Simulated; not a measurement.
All-electron atom: Rn V in [Xe] 4f14 5d10 6s1 6p2 6d1 (not the ground configuration).

Calculated with a radial shooting solver on a logarithmic mesh with Libxc functionals: scalar-relativistic Kohn-Sham, exchange-only PBE, spin-unpolarised, spherical densities, finite nucleus; Fermi nuclear charge, rms radius 5.6915 fm.

Energy parts (hartree):
total: -23537.2260
kinetic: 26975.9379
electron-nucleus: -58902.3820
Hartree: 8801.8458
exchange: -412.6276

Orbitals (lengths in bohr, moments of r in powers of bohr):
| orbital | occ. | eigenvalue (hartree) | <1/r> |
|---|---|---|---|
| 1s | 2 | -3623.530 | 109.2 |
| 2s | 2 | -661.3286 | 25.70 |
| 2p | 6 | -561.2997 | 22.18 |
| 3s | 2 | -163.4954 | 9.515 |
| 3p | 6 | -135.1958 | 8.506 |
| 3d | 10 | -108.0154 | 7.949 |
| 4s | 2 | -40.27848 | 4.123 |
| 4p | 6 | -31.00801 | 3.680 |
| 4d | 10 | -20.80412 | 3.318 |
| 4f | 14 | -9.68214 | 2.952 |
| 5s | 2 | -9.11004 | 1.792 |
| 5p | 6 | -6.39782 | 1.547 |
| 5d | 10 | -3.38260 | 1.235 |
| 6s | 1 | -2.33794 | 0.7527 |
| 6p | 2 | -1.69286 | 0.6204 |
| 6d | 1 | -1.01828 | 0.4512 |

The highest occupied level is 6d at -27.709 eV. Summed over all electrons, <r^2> = 47.33 bohr^2, which gives a Langevin (diamagnetic) susceptibility term of -37.5 x 10^-6 cm^3/mol. The density falls to 0.001 e/bohr^3 at r = 4.01 bohr. The electron density at the nucleus is 4.093e+06 e/bohr^3 (large components only).

The run behind this took 0.16 s (wall time) on one thread (processor not recorded).
